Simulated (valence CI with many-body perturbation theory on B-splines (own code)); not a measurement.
# Fr⁸⁰⁺: electric-dipole lines

Method: relativistic CI+MBPT: five valence electrons over a frozen Dirac-Fock core [He], radial functions for each j: 9 s, 9 p, 8 d, 6 f, 3 g, 1 h, with the one-electron correlation potential Σ1, the two-electron term Σ2, the three-electron term Σ3, Breit, model QED; selected CI, second order for the rest (own B-spline code, finite nucleus).

The last digits are not significant, and no measured levels were compared; by estimate large intervals hold to a few tenths of a per cent, small ones and those within an open d or f shell to about a per cent. Among the levels kept, up to 1200 cm⁻¹ of a level comes from second order outside the variational space, and about a tenth of that is noise between levels of different J, which matters for small intervals.

Lines 101 to 150 of 257 in falling wavelength, among levels below 136860 × 10³ cm⁻¹, chosen from the strongest by gf and those to the six lowest levels. Wavelengths and rates use the calculated energies. Electric multipoles are in the length gauge, E1 and E2 with the static RPA response of the core. Weak lines are less certain than strong ones. Lines between different terms over intervals too small for the method are left out, as are lines whose strength nearly cancels. The highest levels of a list are the least certain.

Levels are named by their leading jj configuration (3d3/2^4 stands for four electrons in 3d with j = 3/2), which in mixed levels can hold well under half, so a name can repeat and another be missing. Letters in brackets count levels of one name in rising energy.

| λ vac (nm) | Upper | Lower | A (s⁻¹) | log gf | Branch % |
| --- | --- | --- | --- | --- | --- |
| 0.3496 | (2s 2p1/2^2 2p3/2 3d3/2) J=5/2 [b] | (2s^2 2p1/2^2 3d3/2) J=3/2 | 5.74e+13 | -0.20 | 24.1 |
| 0.3496 | (2s 2p1/2^2 2p3/2 3p1/2) J=1/2 | (2s^2 2p1/2^2 3p1/2) J=1/2 | 6.74e+13 | -0.61 | 6.0 |
| 0.3496 | (2s 2p1/2^2 2p3/2 3s) J=1/2 | (2s^2 2p1/2^2 3s) J=1/2 | 6.70e+13 | -0.61 | 9.7 |
| 0.3495 | (2s 2p1/2^2 2p3/2 3p1/2) J=3/2 [b] | (2s^2 2p1/2^2 3p1/2) J=1/2 | 6.60e+13 | -0.32 | 9.0 |
| 0.3485 | (2s 2p1/2^2 2p3/2 3p3/2) J=3/2 [b] | (2s^2 2p1/2^2 3p3/2) J=3/2 | 6.41e+13 | -0.33 | 14.8 |
| 0.3484 | (2s 2p1/2^2 2p3/2 3d3/2) J=1/2 [b] | (2s^2 2p1/2^2 3d3/2) J=3/2 | 6.93e+13 | -0.60 | 10.8 |
| 0.3483 | (2s 2p1/2^2 2p3/2 3s) J=3/2 [b] | (2s^2 2p1/2^2 3s) J=1/2 | 6.22e+13 | -0.34 | 18.8 |
| 0.3479 | (2s 2p1/2^2 2p3/2 3p3/2) J=1/2 [b] | (2s^2 2p1/2^2 3p3/2) J=3/2 | 6.46e+13 | -0.63 | 57.8 |
| 0.3459 | (2s 2p1/2^2 2p3/2^2) J=1/2 | (2s^2 2p1/2^2 2p3/2) J=3/2 | 5.32e+13 | -0.72 | 99.8 |
| 0.3458 | (2s 2p1/2^2 2p3/2^2) J=3/2 | (2s^2 2p1/2^2 2p3/2) J=3/2 | 1.02e+14 | -0.14 | 99.8 |
| 0.3441 | (2s 2p1/2 2p3/2^3) J=3/2 [b] | (2s^2 2p1/2 2p3/2^2) J=5/2 | 8.51e+13 | -0.22 | 70.5 |
| 0.3425 | (2s 2p1/2 2p3/2^3) J=1/2 | (2s^2 2p1/2 2p3/2^2) J=3/2 | 8.84e+13 | -0.51 | 72.4 |
| 0.3420 | (2s 2p1/2 2p3/2^3) J=3/2 [b] | (2s^2 2p1/2 2p3/2^2) J=3/2 | 4.19e+12 | -1.53 | 3.5 |
| 0.3377 | (2p1/2^2 2p3/2^3) J=3/2 | (2s 2p1/2^2 2p3/2^2) J=5/2 | 2.70e+13 | -0.73 | 18.1 |
| 0.1912 | (2s 2p1/2 2p3/2^3) J=3/2 [a] | (2s^2 2p1/2^2 2p3/2) J=3/2 | 4.21e+10 | -4.03 | 0.1 |
| 0.1899 | (2s 2p1/2 2p3/2^3) J=5/2 | (2s^2 2p1/2^2 2p3/2) J=3/2 | 4.98e+09 | -4.79 | 0.0 |
| 0.1874 | (2s 2p1/2 2p3/2^3) J=1/2 | (2s^2 2p1/2^2 2p3/2) J=3/2 | 1.93e+11 | -3.69 | 0.2 |
| 0.1872 | (2s 2p1/2 2p3/2^3) J=3/2 [b] | (2s^2 2p1/2^2 2p3/2) J=3/2 | 1.09e+11 | -3.64 | 0.1 |
| 0.1866 | (2s 2p3/2^4) J=1/2 | (2s^2 2p1/2 2p3/2^2) J=3/2 | 2.53e+11 | -3.58 | 0.2 |
| 0.1427 | (2s^2 2p1/2^2 3p1/2) J=1/2 | (2s 2p1/2^2 2p3/2^2) J=1/2 | 6.10e+10 | -4.43 | 0.8 |
| 0.1371 | (2s^2 2p1/2^2 3s) J=1/2 | (2s^2 2p1/2 2p3/2^2) J=1/2 | 1.45e+10 | -5.09 | 0.0 |
| 0.1293 | (2s^2 2p1/2^2 3p3/2) J=3/2 | (2s 2p1/2^2 2p3/2^2) J=1/2 | 2.18e+10 | -4.66 | 0.2 |
| 0.1275 | (2s^2 2p1/2^2 3p3/2) J=3/2 | (2s 2p1/2^2 2p3/2^2) J=5/2 | 1.24e+11 | -3.92 | 1.0 |
| 0.1217 | (2s^2 2p1/2^2 3d3/2) J=3/2 | (2s^2 2p1/2 2p3/2^2) J=1/2 | 2.37e+10 | -4.68 | 0.0 |
| 0.1206 | (2s^2 2p1/2^2 3d3/2) J=3/2 | (2s^2 2p1/2 2p3/2^2) J=3/2 | 5.63e+10 | -4.31 | 0.0 |
| 0.1182 | (2s^2 2p1/2^2 3d5/2) J=5/2 | (2s^2 2p1/2 2p3/2^2) J=5/2 | 6.54e+09 | -5.08 | 0.0 |
| 0.1059 | (2s^2 2p1/2 2p3/2 3p1/2) J=3/2 [a] | (2s 2p1/2^2 2p3/2^2) J=1/2 | 1.06e+11 | -4.15 | 1.8 |
| 0.1052 | (2s^2 2p1/2 2p3/2 3p1/2) J=3/2 [b] | (2s 2p1/2^2 2p3/2^2) J=1/2 | 1.05e+12 | -3.16 | 9.8 |
| 0.1047 | (2s^2 2p1/2 2p3/2 3p1/2) J=3/2 [a] | (2s 2p1/2^2 2p3/2^2) J=5/2 | 5.51e+10 | -4.44 | 0.9 |
| 0.1046 | (2s^2 2p1/2 2p3/2 3p1/2) J=5/2 | (2s 2p1/2^2 2p3/2^2) J=5/2 | 3.54e+11 | -3.46 | 4.9 |
| 0.1040 | (2s^2 2p1/2 2p3/2 3p1/2) J=3/2 [b] | (2s 2p1/2^2 2p3/2^2) J=5/2 | 1.33e+12 | -3.06 | 12.5 |
| 0.1032 | (2s 2p1/2^2 2p3/2 3s) J=3/2 [a] | (2s 2p1/2^2 2p3/2^2) J=1/2 | 1.75e+14 | -0.95 | 28.1 |
| 0.1028 | (2s^2 2p1/2 2p3/2 3s) J=3/2 [a] | (2s^2 2p1/2 2p3/2^2) J=1/2 | 1.38e+12 | -3.06 | 0.4 |
| 0.1027 | (2s^2 2p1/2 2p3/2 3s) J=1/2 | (2s^2 2p1/2 2p3/2^2) J=1/2 | 1.81e+14 | -1.24 | 25.1 |
| 0.1025 | (2s^2 2p1/2 2p3/2 3s) J=3/2 [b] | (2s^2 2p1/2 2p3/2^2) J=1/2 | 1.79e+14 | -0.95 | 26.3 |
| 0.1025 | (2s 2p1/2^2 2p3/2 3s) J=1/2 | (2s 2p1/2^2 2p3/2^2) J=3/2 | 4.39e+14 | -0.86 | 63.3 |
| 0.1025 | (2s 2p1/2^2 2p3/2 3s) J=1/2 | (2s 2p1/2^2 2p3/2^2) J=1/2 | 1.87e+14 | -1.23 | 27.0 |
| 0.1024 | (2s 2p1/2^2 2p3/2 3s) J=3/2 [b] | (2s 2p1/2^2 2p3/2^2) J=3/2 | 2.32e+14 | -0.84 | 69.8 |
| 0.1024 | (2s 2p1/2^2 2p3/2 3s) J=3/2 [b] | (2s 2p1/2^2 2p3/2^2) J=1/2 | 2.54e+11 | -3.80 | 0.1 |
| 0.1024 | (2s 2p1/2^2 2p3/2 3s) J=5/2 | (2s 2p1/2^2 2p3/2^2) J=5/2 | 2.51e+14 | -0.63 | 93.8 |
| 0.1022 | (2s^2 2p1/2^2 3s) J=1/2 | (2s^2 2p1/2^2 2p3/2) J=3/2 | 5.27e+14 | -0.78 | 100.0 |
| 0.1022 | (2s^2 2p1/2 2p3/2 3s) J=3/2 [a] | (2s^2 2p1/2 2p3/2^2) J=5/2 | 4.85e+13 | -1.52 | 14.9 |
| 0.1021 | (2s 2p1/2^2 2p3/2 3s) J=3/2 [a] | (2s 2p1/2^2 2p3/2^2) J=5/2 | 3.98e+14 | -0.60 | 63.9 |
| 0.1020 | (2s^2 2p1/2 2p3/2 3s) J=5/2 | (2s^2 2p1/2 2p3/2^2) J=5/2 | 2.51e+14 | -0.63 | 68.8 |
| 0.1020 | (2s^2 2p1/2 2p3/2 3s) J=3/2 [a] | (2s^2 2p1/2 2p3/2^2) J=3/2 | 2.24e+14 | -0.85 | 68.9 |
| 0.1019 | (2s^2 2p1/2 2p3/2 3s) J=3/2 [b] | (2s^2 2p1/2 2p3/2^2) J=5/2 | 3.81e+14 | -0.62 | 55.8 |
| 0.1019 | (2s^2 2p1/2 2p3/2 3s) J=1/2 | (2s^2 2p1/2 2p3/2^2) J=3/2 | 4.44e+14 | -0.86 | 61.6 |
| 0.1018 | (2s^2 2p1/2 2p3/2 3s) J=5/2 | (2s^2 2p1/2 2p3/2^2) J=3/2 | 1.77e+13 | -1.78 | 4.9 |
| 0.1017 | (2s^2 2p1/2 2p3/2 3s) J=3/2 [b] | (2s^2 2p1/2 2p3/2^2) J=3/2 | 6.57e+13 | -1.39 | 9.6 |
| 0.1013 | (2s 2p1/2^2 2p3/2 3s) J=3/2 [b] | (2s 2p1/2^2 2p3/2^2) J=5/2 | 3.75e+13 | -1.64 | 11.3 |

Timing: the calculation behind this took 5 min (wall time) on one thread of Arm Neoverse N1. The host was shared with other jobs.
